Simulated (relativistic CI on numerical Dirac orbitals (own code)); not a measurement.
Calculated at this level of theory: Dirac-Coulomb-Breit CI, separate exchange-only KLI orbitals for each configuration, QED by a radiative potential, unscaled Slater integrals (own radial code, finite nucleus).

The strongest absorption lines from the ground level of an ion, among the configurations computed and to levels below about 3800 eV (vacuum wavelength in nm, gf): 0.90475 (0.0032), 0.90816 (0.0035), 1.2504 (1.6), 1.2731 (0.012), 1.2776 (1.7), 1.3145 (0.013), 1.3490 (0.002), 1.3560 (0.43).

(1) Which ion is it?
A. Nh⁸⁹⁺
B. Sg⁸⁴⁺
C. Es⁷⁵⁺
D. Sg⁸²⁺

## Answers

(1) D. Sg⁸²⁺ has 24 electrons and the ground level 3s2.3p6.3d6 3F_4; the strongest line goes to 3s2.3p5.3d7 3F°_4. The pattern of lines fixes the number of electrons, and along that sequence the line energies rise steadily with the charge (about as its square where n changes within one kind of shell, about linearly where n is kept but much faster in heavy ions where fine structure, which grows about as Z⁴, sets the gap, and irregularly where shells cross), which fixes Z. Configurations outside the model, such as inner-shell arrays, can give stronger lines. At this charge energies of transitions that change n are usually good to better than 1 %, and those within a shell (Δn = 0) to a few per cent.

LS names give the leading component of a level, which can be under half, so a name can repeat, a term be missing and a line seem to break the LS rules.

Time and hardware: the run behind this took 1.1 s (wall time) on one thread (processor not recorded).
